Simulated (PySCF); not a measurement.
I3Pb (SMILES [I][Pb-]([I])[I]), charge -1, singlet, geometry from GFN2-xTB (such geometries of metal compounds can be far from the true shape) (core potentials on I, Pb).

PySCF was given this input:
```python
from pyscf import gto, scf, dft

mol = gto.M(
    atom='''
Pb   -0.008011   -0.009412    0.810548
I     0.428983   -2.525290   -0.443200
I     1.982873    1.637600   -0.379501
I    -2.399462    0.902252   -0.431354
''',
    basis='def2-svp',
    ecp={'I': 'def2-svp', 'Pb': 'def2-svp'},
    charge=-1,
    spin=0,
    verbose=3,
)

mf = dft.RKS(mol)
mf.xc = 'camb3lyp'
mf.kernel()
```

**Question.** What does this run give for the HOMO energy, number of basis functions, nuclear repulsion energy, Mulliken (on the basis functions themselves) charges in atom order, HOMO-LUMO gap?

**Answer.** 
```json
{
 "HOMO energy": "-3.57 eV",
 "number_of_basis_functions": "104",
 "nuclear_repulsion_energy": "530.2071 Eh",
 "Mulliken (on the basis functions themselves) charges in atom order": "Pb1 0.43, I2 -0.48, I3 -0.48, I4 -0.48",
 "HOMO-LUMO gap": "6.72 eV"
}
```
